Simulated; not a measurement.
Values are calculated unless marked as measured or tabulated.
Fl, 114 electrons, occupied as [Rn] 5f14 6d10 7s2 7p2 (a chosen configuration; the ground configuration is not known). Level of theory: Dirac Kohn-Sham, PBE, spin-unpolarised, spherical densities, point nucleus; open shells fill j = l - 1/2 first (a radial shooting solver on a logarithmic mesh with Libxc functionals).

Normalised radial functions P(r) = r R(r) (large component), r in bohr:

r           6p3/2    7s1/2    6d5/2
0.001965   0.0112   0.0758   0.0001
0.00275    0.0197   0.0777   0.0003
0.003817   0.0336   0.0731   0.0007
0.005342   0.0564   0.0582   0.0018
0.007415   0.0900   0.0305   0.0042
0.01038    0.1375  -0.0122   0.0100
0.0144     0.1915  -0.0618   0.0221
0.02016    0.2352  -0.1019   0.0470
0.02798    0.2273  -0.1000   0.0902
0.03916    0.1172  -0.0290   0.1549
0.05479   -0.1032   0.0902   0.2186
0.07606   -0.3021   0.1492   0.2190
0.1064    -0.2373   0.0326   0.0776
0.1478     0.1609  -0.1690  -0.1760
0.2068     0.4401  -0.1379  -0.3091
0.287      0.0357   0.1737  -0.0567
0.4016    -0.5891   0.2304   0.3794
0.5575    -0.3066  -0.1955   0.3645
0.7802     0.6896  -0.3914  -0.2354
1.092      1.1226   0.1032  -0.8029
1.516      0.7521   0.6739  -0.8690
2.121      0.2641   0.7691  -0.5788
2.944      0.0505   0.4909  -0.2705
4.12       0.0042   0.1904  -0.0850
5.719      0.0001   0.0448  -0.0176
8.003      0.0000   0.0051  -0.0019
11.11      0.0000   0.0002  -0.0001
15.55      0.0000   0.0000  0.0000

6p3/2: eigenvalue -64.092 eV, 4 radial nodes at r = 0.0475, 0.132, 0.292, 0.622 bohr, <r> = 1.17 bohr, 90 % of the charge inside 1.66 bohr. 7s1/2: eigenvalue -13.468 eV, 6 radial nodes at r = 0.00952, 0.0427, 0.112, 0.242, 0.489, 1.04 bohr, <r> = 2.19 bohr, 90 % of the charge inside 3.20 bohr. 6d5/2: eigenvalue -12.666 eV, 3 radial nodes at r = 0.119, 0.299, 0.697 bohr, <r> = 1.62 bohr, 90 % of the charge inside 2.44 bohr.

Timing: the run behind this took 0.21 s on one thread (processor not recorded).
